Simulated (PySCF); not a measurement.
Magnetic susceptibility: `CSc1cc[c]([GaH2])o1`, C5H7GaOS

Geometry (Å), atoms numbered from 1 in this order:
```xyz
15

C    -2.5173    0.7481    0.2185
S    -2.2000   -1.0392    0.3116
C    -0.4633   -1.0358    0.1180
C     0.4205   -2.0805    0.0825
C     1.6976   -1.5027   -0.0930
C     1.5316   -0.1453   -0.1552
Ga    2.0332    1.7546   -0.3262
O     0.1802    0.1293   -0.0226
H    -2.1944    1.1249   -0.7479
H    -3.5889    0.8717    0.3343
H    -1.9888    1.2538    1.0218
H     0.1785   -3.1195    0.1718
H     2.6295   -2.0302   -0.1648
H     3.4687    2.3570   -0.5480
H     0.8084    2.7218   -0.2225
```

Method: PySCF 2.14.0, GIAO HF/pcSseg-1 magnetisability, rotational g tensor and spin-rotation constants, non-relativistic, gas phase. Geometry: GFN2-xTB.

The calculation is non-relativistic, which matters for the atoms heavier than Zn.

Question: What are the magnetisability and the molar susceptibility?

Answer: Isotropic -1570 × 10⁻³⁰ J/T², or -94.5 × 10⁻⁶ cm³/mol; principal values -2034, -1405, -1271 × 10⁻³⁰ J/T², anisotropy 706 × 10⁻³⁰ J/T² (root of half the summed squared differences of the principal values). The susceptibility is in cgs units.

Question: Split it along the inertial axes a, b, c into diamagnetic and paramagnetic parts about the centre of mass, with the quadrupole moment.

Answer: 
```
axis  χ (10⁻⁶ cm³/mol)  diamagnetic (10⁻⁶ cm³/mol)  paramagnetic (10⁻⁶ cm³/mol)  summed x² of all electrons (Å²)  quadrupole Θ (D Å)
   a             -82.6                      -655.8                        573.3                            392.0               -7.85
   b             -78.6                     -1729.4                       1650.8                            139.0               +8.46
   c            -122.5                     -2252.6                       2130.1                             15.6               -0.61
```
Anisotropies 2χaa − χbb − χcc = +35.9 and 2χbb − χaa − χcc = +47.9 × 10⁻⁶ cm³/mol. Θ is traceless in Buckingham's convention.

Question: And the rotational g tensor?

Answer: 
```csv
axis,rotational constant (GHz),g,nuclear part,electronic part
a,2.3119,-0.0338,0.5888,-0.6226
b,0.6718,-0.0141,0.5069,-0.5210
c,0.5223,+0.0011,0.5238,-0.5227
```
Asymmetric top; isotopes 12C, 69Ga, 1H, 16O, 32S; no vibrational averaging.

Time and hardware: the PySCF run behind this (15 atoms in its input) needed 23 s of wall time on one thread of Arm Neoverse V2, with a peak memory of 1 GiB. The host was shared with other jobs, which can slow a run.
